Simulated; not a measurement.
`[Cl][In]([Cl])[Br]` + CH₃SH → `C[S][In]([Cl])[Cl]` + HBr at 600 K and 1 bar (ligand exchange at the In–Br bond).

Computed with an electronic-structure code on PBE0-D4/def2-TZVP structures; ΔE is electronic, products minus reactants. CBS: MP2 limit from def2 TZ/QZ plus the TZ coupled-cluster correction, frozen cores. This one scheme is used for every species. def2 core potentials past Kr. For Br, In outer-core shells are correlated without core-valence functions, which leaves a few kJ/mol of doubt a bond. Scalar relativity is left out up to krypton. One conformer a species, not always the lowest.

```json
{"species": "`[Cl][In]([Cl])[Br]`", "CCSD(T)/CBS energy (Eh)": "-3682.84497", "H − E (kJ/mol)": "50.8", "S (J/(mol·K))": "417.5"}
{"species": "CH₃SH", "CCSD(T)/CBS energy (Eh)": "-438.22835", "H − E (kJ/mol)": "152.3", "S (J/(mol·K))": "296.8"}
{"species": "`C[S][In]([Cl])[Cl]`", "CCSD(T)/CBS energy (Eh)": "-1547.13996", "H − E (kJ/mol)": "170.1", "S (J/(mol·K))": "496.6"}
{"species": "HBr", "CCSD(T)/CBS energy (Eh)": "-2573.91920", "H − E (kJ/mol)": "33.5", "S (J/(mol·K))": "219.1"}
```

H − E and S are ideal-gas, rigid-rotor, harmonic terms from PBE0-D4/def2-TZVP, for one conformer and one mirror image of each species. 1 Eh = 2625.50 kJ/mol, R = 8.31446 J/(mol·K).

By hand: ΔE, ΔH, ΔS and ΔG.

ΔE = (-1547.13996) + (-2573.91920) − (-3682.84497) − (-438.22835) = 0.01416 Eh = 37.2 kJ/mol. Δ(H − E) = 170.1 + 33.5 − 50.8 − 152.3 = 0.5, so ΔH = 37.7 kJ/mol. ΔS = 496.6 + 219.1 − 417.5 − 296.8 = 1.4 J/(mol·K). ΔG = 37.7 − 600 × (1.4)/1000 = 36.9 kJ/mol.

By hand: the equilibrium constant, and the temperature at which ΔG would vanish if ΔH and ΔS stayed fixed.

log₁₀ K = −ΔG/(RT ln 10) = -3.2. ΔG = 0 at ΔH/ΔS = 26929 K, far beyond where these terms or the molecules hold.

The number of gas molecules stays the same, so ΔS is small and ΔH decides. A doubt of 5 kJ/mol in ΔE shifts log₁₀ K by 0.4 here. Other conformers and mirror images would add mixing entropy, several J/(mol·K) or more a flexible species. Modes under 60 cm⁻¹, often nearly free rotors, make the harmonic entropy too high. These are equilibria of isolated gas molecules and say nothing of rates. Largest T1 diagnostic: 0.013 (customary marks: 0.02 for closed shells, 0.045 for open ones).

Wall-clock times of runs on species here (2 to 8 atoms): PBE0-D4/def2-TZVP relaxation (4 runs), 2.5 to 99 s each; PBE0-D4/def2-TZVP vibrational analysis (4 runs), 3.5 s to 2.8 min each. They ran on 2 to 4 threads of various AMD EPYC, Arm Neoverse and Intel Xeon processors (where recorded). Some hosts were shared, and the program was a development build.
